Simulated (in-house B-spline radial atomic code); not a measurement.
Ra²⁺. Computed with a B-spline radial atomic code. Model: non-relativistic spherical atom: semilocal Troullier-Martins pseudo-atom, one channel per l, against all electrons, high spin, G0W0 and RPA with empty states to l = 8, local potential for every l without a channel, a model core (radius 0 = none) keeps its share of the functional.

The core holds an angular momentum without a channel of its own, so the local potential lets valence electrons into it.

Without relativity these are model numbers for so heavy an element.

What the tables leave out is listed at the end.

The pseudopotential gives back the lowest level of each angular momentum of its own functional in the configuration it was made in; a second state of the same l is only approximately right. Exact exchange, RPA and GW see the smooth pseudo-orbitals and miss the exchange with the core, for which the functional's share stands in. The column with an uncorrelated core keeps all orbitals and exact exchange, and so separates missing core correlation from pseudisation. Only the three outermost levels and the lowest empty one were computed. RPA here is direct RPA, with no exchange kernel, and its energies carry an (l + 1/2)⁻⁴ tail. A hybrid on a potential with a model core restores only its own semilocal share of the core's exchange.

Command:
```bash
python run_psgw.py task.json out
```
Settings (lengths in bohr, energies in hartree):
```
Z                      88
electrons              86
configuration          [Xe] 4f14 5d10 6s2 6p6
generated_in           [Xe] 4f14 5d10 6s2 6p6
functional             lda,vwn
core_shells            13
radius_factor          0.8
core_correction        True
```

Run time, properties included: 14 s on 1 thread of Intel(R) Xeon(R) 6975P-C (Granite Rapids), with other jobs on the host.

Given: made with LDA VWN5; model core radius 1.413 bohr; local radius 1.46 bohr; mean-field start LDA VWN5.

Valence shells of the generating configuration: 6s, 6p.

Channel: s 1.354, p 1.496, d 2.06 (radii in bohr).

Computed: largest level miss in the spin-unpolarised generating configuration 0.003 eV; valence RPA correlation energy all-electron orbitals -0.34329 hartree; valence RPA correlation energy pseudo -0.41996 hartree; pseudo-atom RPA polarisability 13.401 bohr³.

```json
{"level": "6p", "occupied": "1", "mean-field all-electron (eV)": "-28.474", "mean-field pseudo minus all (eV)": "0.001", "G0W0 all-electron (eV)": "-33.333", "G0W0 uncorrelated core minus all (eV)": "0.433", "G0W0 pseudo minus all (eV)": "-0.073", "exchange self-energy all-electron (eV)": "-21.746", "exchange self-energy pseudo (eV)": "-16.931"}
```

(1) What is the all-electron RPA polarisability, core included?

Given: mean-field start PBE0.

Computed: valence RPA correlation energy all-electron orbitals -0.31716 hartree; valence RPA correlation energy pseudo -0.36636 hartree; pseudo-atom RPA polarisability 12.392 bohr³.

| level | occupied | mean-field all-electron (eV) | mean-field pseudo minus all (eV) | G0W0 all-electron (eV) | G0W0 uncorrelated core minus all (eV) | G0W0 pseudo minus all (eV) | exchange self-energy all-electron (eV) | exchange self-energy pseudo (eV) |
| --- | --- | --- | --- | --- | --- | --- | --- | --- |
| 6p | 1 | -29.769 | 0.034 | -33.501 | 0.422 | 0.262 | -21.612 | -16.888 |

(2) What is the all-electron RPA polarisability, core included?

Answers

(1) 13.133 bohr³.

(2) 12.108 bohr³.

Among the listed levels the largest G0W0 shift of the pseudo-atom is +0.26 eV, for 6p on the PBE0 start, while leaving the core uncorrelated moves that level by +0.42 eV. The rest, -0.16 eV, comes from pseudisation and the lost core exchange. Not in the tables (levels of low weight, unsolved or above zero; the highest and the empty levels are kept at any weight): on LDA the pseudo-atom's empty level 7s at -20.3 eV, below the lowest empty all-electron level, a spurious state that also inflates its RPA energy and polarisability; on LDA the G0W0 levels 6s (pseudo minus all +0.25 eV, weights 0.56 and 0.56); on PBE0 the G0W0 levels 6s (pseudo minus all +0.78 eV, weights 0.71 and 0.72); no Hartree-Fock pseudo-atom is run with a model core.
